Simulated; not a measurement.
Starting geometry of a relaxation: C2H5ClSi (intended: SMILES C=C([SiH3])Cl), force-field geometry of the drawing.

```xyz
9

C      1.3930     0.2416     0.5828
C      0.5354    -0.2986    -0.2851
Si    -1.2750     0.0539    -0.1758
Cl     1.1190    -1.3616    -1.5552
H      1.0486     0.9008     1.3739
H      2.4546     0.0284     0.5103
H     -2.0041    -1.2069     0.0258
H     -1.5476     0.9601     0.9502
H     -1.7239     0.6824    -1.4269
```
Charge 0, spin multiplicity 1.

**Question.** What does the optimisation end at, by PBE/def2-TZVP, restricted as run?

**Answer.** After 7 energy evaluations the energy has fallen by 5.44 kJ/mol and the intended bonds are there. The end point (Cs): minimum.

Final geometry:
Bond lengths (Å): C1–C2 1.337, C1–H5 1.092, C1–H6 1.092, C2–Si3 1.880, C2–Cl4 1.758, Si3–H7 1.493, Si3–H8 1.495, Si3–H9 1.493; angles (°): C2–C1–H5 119.6, C2–C1–H6 122.7, H5–C1–H6 117.8, C1–C2–Si3 126.0, C1–C2–Cl4 120.1, Si3–C2–Cl4 113.9, C2–Si3–H7 109.6, C2–Si3–H8 108.3, C2–Si3–H9 109.6, H7–Si3–H8 110.2, H7–Si3–H9 109.0, H8–Si3–H9 110.2.

Bonds are judged by distance (1.2 times the sum of covalent radii, 1.32 for bridging hydrogen, 1.5 where pieces are held stiffly; atoms across a flat four-ring of two O, N, S or halogen bridges, and doubly bridged s-block atoms, are not joined).
